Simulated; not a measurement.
Reactions of CH$_{3}$BF$_{2}$, SMILES `FBCF`.

Gas-phase electronic energies from the program, PBE0-D4/def2-TZVP geometries. CBS: MP2 limit from def2 TZ/QZ plus the TZ coupled-cluster correction, frozen cores. This one scheme is used for every species. Double bonds are as drawn, so ΔE can hold a change between cis and trans. Functionals use def2-TZVPP. def2 core potentials past Kr. For In outer-core shells are correlated without core-valence functions, which leaves a few kJ/mol of doubt a bond. One conformer a species, not always the lowest. Close contacts that the SMILES don't draw, and that count in the energies: Al···F 2.14 Å in `FC[BH][AlH2]`; N···B 1.97 Å in `B/C=N\BF`.

| reaction | r2SCAN-D4 (kcal/mol) | PBE-D4 (kcal/mol) | ωB97X-V (kcal/mol) |
| --- | --- | --- | --- |
| `FBCF` + `O/C(F)=N/[SiH3]` → `OBCF` + `FC(F)=N[SiH3]` | 8.9 | 8.2 | 8.4 |
| `FBCF` + `[AlH3]` → `FC[BH][AlH2]` + H–F | 35.2 | 33.3 | 36.6 |
| `FBCF` + `[OH][InH2]` → `FB[O][InH2]` + fluoromethane | -42.1 | -39.4 | -41.5 |
| `FBCF` + `C[SiH](N)[SiH2]N` → `C[SiH](N)BF` + `N[SiH2]CF` | 10.8 | 11.3 | 9.7 |
| `FBCF` + CH₃OH → `COCBF` + H–F | -2.1 | -2.5 | -2.2 |
| `FBCF` + `B/C=N/C` → `B/C=N\BF` + `CCF` | -30.3 | -29.9 | -26.2 |
| `FBCF` + `N[SiH](N)Cl` → `N[SiH](Cl)BF` + `NCF` | 30.1 | 26.0 | 29.0 |
| `FBCF` + `OCF` → `FBOCF` + fluoromethane | -33.5 | -31.6 | -33.1 |
| `FBCF` + silanol → `FBO[SiH3]` + fluoromethane | -36.5 | -34.6 | -36.1 |
| `FBCF` + `OBO` → `OBOCF` + `BF` | 13.0 | 13.4 | 11.5 |

Q: Give the CCSD(T)/CBS values in the same order. (Best estimate.)

A: the program gave: 8.7, 34.3, -42.6, 9.5, -4.1, -27.4, 30.8, -33.9, -36.9, 12.5 kcal/mol.

Largest T1 diagnostic: 0.017, for `[OH][InH2]`.

Wall-clock times of runs on species here (2 to 15 atoms): PBE-D4/def2-TZVPP single point (28 runs), 0.2 to 7 s each on 2 to 4 threads, plus one NVIDIA H100 GPU for one of the runs; PBE0-D4/def2-TZVP vibrational analysis (24 runs), 1.2 s to 4.6 min each on 2 to 4 threads. They ran on various AMD EPYC and Arm Neoverse processors (where recorded). Some hosts and some GPUs were shared, and the program was a development build.
